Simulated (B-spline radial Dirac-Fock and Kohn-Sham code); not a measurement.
# The N5-O23O23 Auger spectrum of Lr

System: atomic lawrencium in the configuration [Rn] 5f14 7s1 7p2 (an excited configuration).

These are calculated numbers from a B-spline atomic structure program; the model is multi-electron Dirac-Fock with separately optimised hole states, Breit and Lamb-shift corrections added in first order. The two-hole levels come from diagonalising the Coulomb interaction among the jj configurations; intensities are independent-particle Coulomb rates. Kinetic energies are from the vacuum level. The model has no electron correlation. Open outer shells are spectators and are not coupled to the holes.

| kinetic energy (eV) | J | leading jj holes (weight) | leading LS term (weight) | intensity (%) |
| --- | --- | --- | --- | --- |
| 226.1 | 0 | O2O2 (1.00) | ³P0 (0.64) | 8.3 |
| 344.5 | 2 | O2O3 (1.00) | ¹D2 (0.68) | 68.0 |
| 347.8 | 1 | O2O3 (1.00) | ³P1 (1.00) | 3.1 |
| 456.9 | 0 | O3O3 (1.00) | ¹S0 (0.64) | 2.2 |
| 463.4 | 2 | O3O3 (1.00) | ³P2 (0.68) | 18.4 |

The strongest line, by its leading LS label ¹D2, lies at 344.5 eV. The mean weight of the leading component is 1.00 in jj and 0.73 in LS coupling, so jj labels describe these levels better.
